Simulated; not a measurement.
Results of a calculation; reference values are marked as such.
Ds, configuration [Rn] 5f14 6d9 7s1 (a chosen configuration; the ground configuration is not known).

Level of theory: scalar-relativistic Kohn-Sham, AM05, spin-unpolarised, spherical densities, finite nucleus; Fermi nuclear charge, rms radius 6.05 fm (estimated from 0.836 A^(1/3) + 0.57 fm) (a radial shooting solver on a logarithmic mesh with Libxc functionals).

Energy parts (hartree):
| part | energy |
|---|---|
| total | -44654.6770 |
| kinetic | 58158.0493 |
| electron-nucleus | -118195.6962 |
| Hartree | 16022.9641 |
| exchange-correlation | -639.9942 |

Orbitals (lengths in bohr, moments of r in powers of bohr; <r^-3> diverges for s and p1/2; r(max) is where P^2 peaks; r(90%) holds 90 % of the orbital's charge):
orbital	occ.	eigenvalue (hartree)	<r^4>	r(max)	r(90%)	<r^-3>
1s	2	-6717.599	7.003e-08	0.005541	0.0193	-
2s	2	-1355.110	8.633e-06	0.03557	0.0674	-
2p	6	-1031.958	0.00001010	0.03265	0.0700	106300
3s	2	-361.0844	0.0003066	0.1027	0.164	-
3p	6	-274.6294	0.0004425	0.1106	0.180	27740
3d	10	-219.9664	0.0003552	0.09151	0.171	2504
4s	2	-101.7809	0.005749	0.2275	0.339	-
4p	6	-73.77890	0.009155	0.2532	0.381	7985
4d	10	-52.97929	0.01114	0.2559	0.402	677.8
4f	14	-33.35453	0.01027	0.2158	0.396	158.9
5s	2	-25.70478	0.08441	0.4543	0.660	-
5p	6	-16.41721	0.1528	0.5186	0.767	2253
5d	10	-8.91512	0.2676	0.5715	0.885	167.2
5f	14	-2.04428	0.7538	0.6399	1.14	27.29
6s	2	-4.34438	1.578	0.9105	1.37	-
6p	6	-1.93835	4.234	1.108	1.76	421.9
6d	9	-0.20955	39.33	1.494	3.02	15.06
7s	1	-0.29238	101.9	2.220	3.91	-

The highest occupied level is 6d at -5.702 eV. Summed over all electrons, <r^2> = 79.32 bohr^2, which gives a Langevin (diamagnetic) susceptibility term of -62.8 x 10^-6 cm^3/mol. The density falls to 0.001 e/bohr^3 at r = 4.42 bohr. The electron density at the nucleus is 3.352e+07 e/bohr^3 (large components only).

Run time: the calculation behind this took 0.22 s of wall time on one thread (processor not recorded).
